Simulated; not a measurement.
cis-[CrF2(en)2]+ (C₄H₁₆CrF₂N₄⁺). Total charge 1; quartet. Geometry PBE-D4/def2-SVP, basis def2-TZVP.

```xyz
27

C     0.8768   -2.0076   -1.6209
C    -0.3992   -1.5417   -2.3144
C     0.7410    1.8164    2.0107
C    -0.3035    2.4699    1.1116
Cr   -0.4743   -0.3823    0.4218
F    -0.3847   -2.0824    1.0436
F    -2.0671    0.1048    1.1368
N     1.3163   -0.9613   -0.6544
N    -1.3990   -1.2138   -1.2734
N     0.3795    0.3911    2.1803
N    -0.3975    1.7037   -0.1636
H     1.8494   -0.2255   -1.1411
H     1.9605   -1.3867    0.0275
H     1.6637   -2.2541   -2.3637
H     0.6632   -2.9155   -1.0232
H    -0.2067   -0.6253   -2.9128
H    -0.7604   -2.3191   -3.0209
H    -1.7499   -2.0744   -0.8194
H    -2.2206   -0.7190   -1.6467
H    -0.4560    0.2948    2.7824
H     1.1271   -0.1638    2.6191
H     0.8085    2.3560    2.9793
H     1.7471    1.8666    1.5416
H    -1.2997    2.4023    1.5913
H    -0.0671    3.5413    0.9443
H     0.3453    1.9989   -0.8144
H    -1.2929    1.9267   -0.6212
```

```tsv
run	HOMO (eV)	LUMO (eV)
A	-13.31	-3.23
B	-8.01	-5.70
C	-10.71	-4.37
D	-8.75	-5.34
```

Single mean-field runs in def2-TZVP are fitted with def2-universal-jkfit. Another isomer (quartet) lies 0.41 eV lower at PBE0-D4/def2-TZVP; other spin states weren't run for this one.

HOMO and LUMO are taken over both spins.

**Question.** The runs used BHLYP, PBE, PBE0, r2SCAN. Estimate which is which.

**Answer.** A BHLYP (50 % exact exchange); B PBE (0 % exact exchange); C PBE0 (25 % exact exchange); D r2SCAN (0 % exact exchange). Exact exchange lowers occupied and raises empty levels; among semilocal functionals meta-GGAs tend to open the gap a little, and such runs are hard to tell apart. The gap grows from 2.32 eV (PBE) to 10.08 eV (BHLYP).

Time and hardware: 4 timed runs behind this (inputs of 27 atoms) took 5.5 to 6.5 s of wall time each, on one NVIDIA H100 GPU, with 2 threads of AMD EPYC 7R13. Among them: PBE-D4/def2-TZVP single point, 5.5 s; PBE0-D4/def2-TZVP single point, 5.5 s. Launch command: `dft run in.yaml --threads 2 --pin off --events-out ev --progress --plain --max-ram 22528MiB --backend cuda --devices 0, --max-vram 18GiB`. Each time covers all that its run computed. The hosts and some GPUs were shared with other jobs. The program was a development build.
